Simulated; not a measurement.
Q: These are the eigenvalues of the occupied orbitals of an atom or ion with whole-number occupations (eV). All-electron calculation, Dirac Kohn-Sham, PBE, spin-unpolarised, spherical densities, finite nucleus; Fermi nuclear charge, rms radius of each element as measured or else 0.836 A^(1/3) + 0.57 fm. Program: a radial shooting solver on a logarithmic mesh with Libxc functionals.

| orbital | eigenvalue |
|---|---|
| 1s1/2 | -153275.4 |
| 2s1/2 | -29962.75 |
| 2p1/2 | -29065.15 |
| 2p3/2 | -22235.19 |
| 3s1/2 | -7842.609 |
| 3p1/2 | -7418.136 |
| 3p3/2 | -5798.774 |
| 3d3/2 | -5132.271 |
| 3d5/2 | -4828.763 |
| 4s1/2 | -2141.082 |
| 4p1/2 | -1940.402 |
| 4p3/2 | -1494.994 |
| 4d3/2 | -1179.454 |
| 4d5/2 | -1101.843 |
| 4f5/2 | -686.1246 |
| 4f7/2 | -664.1870 |
| 5s1/2 | -519.2542 |
| 5p1/2 | -434.4708 |
| 5p3/2 | -316.0667 |
| 5d3/2 | -192.1043 |
| 5d5/2 | -174.7210 |
| 6s1/2 | -92.8163 |
| 6p1/2 | -66.4046 |
| 6p3/2 | -46.7903 |
| 5f5/2 | -36.5203 |
| 5f7/2 | -33.7432 |
| 7s1/2 | -20.0235 |

Which element is it, and in what charge state? The configuration may be excited. Open shells, if any, fill j = l - 1/2 first.

A: Z = 103, lawrencium, charge +2: Lr2+ in [Rn] 5f13 7s2. The list shows which subshells hold electrons but not how many an open one holds; the 1s level, -5632.8 hartree, gives Z - s = 106.1 by -(Z - s)^2/2, which with screening and relativity narrows Z to a few neighbours, and the depths of the outer levels then fix element, charge and occupations together.

The calculation behind this took 0.2 s of wall time on one thread (processor not recorded).
